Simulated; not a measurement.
The numbers below are computed, except where a source is named.
Neutral darmstadtium, configuration [Rn] 5f14 6d9 7s1 (a chosen configuration; the ground configuration is not known). Level of theory: Dirac Kohn-Sham, exchange-only PBE, spin-unpolarised, spherical densities, finite nucleus; open shells fill j = l - 1/2 first; Fermi nuclear charge, rms radius 6.05 fm (estimated from 0.836 A^(1/3) + 0.57 fm) (a radial shooting solver on a logarithmic mesh with Libxc functionals).

Radial electron density D(r) = 4 pi r^2 rho(r):

r (bohr)   D(r) (e/bohr)
0.0007346          47.52
0.0008552          55.95
0.001004           66.03
0.001178           77.39
0.001371           89.35
0.001609           103.1
0.001873           117.0
0.002198           132.2
0.002559           146.8
0.003003           161.5
0.003524           174.8
0.004102           185.2
0.004814           192.8
0.005604           196.2
0.006577           195.3
0.007718           190.0
0.008985           182.2
0.01054            173.1
0.01227            166.5
0.0144             164.9
0.0169             170.8
0.01968            183.5
0.02309            200.8
0.02688            215.5
0.03155            222.1
0.03673            216.6
0.0431             201.4
0.05058            186.8
0.05888            184.6
0.0691             198.5
0.08044            217.6
0.0944             224.6
0.1108             206.5
0.129              176.0
0.1513             155.4
0.1762             159.7
0.2068             173.6
0.2407             168.5
0.2825             134.8
0.3315             94.13
0.3859             72.86
0.4528             70.15
0.5272             70.66
0.6186             62.80
0.726              48.72
0.8452             36.09
0.9918             26.39
1.155              19.82
1.355              14.45
1.59               10.20
1.851              7.095
2.172              4.667
2.529              2.987
2.968              1.738
3.455             0.9537
4.054             0.4561
4.758             0.1929
5.539            0.07443
6.5              0.02300
7.567           0.006218
8.88            0.001252

D(r) has 5 maxima, at r = 0.00588, 0.0318, 0.0914, 0.217, 0.502 bohr, and minima at 0.0138, 0.0557, 0.158, 0.428 bohr, inside which lie 2.23, 10.56, 30.23, 63.50 electrons.

Time and hardware: the calculation behind this took 0.23 s on one thread (processor not recorded).
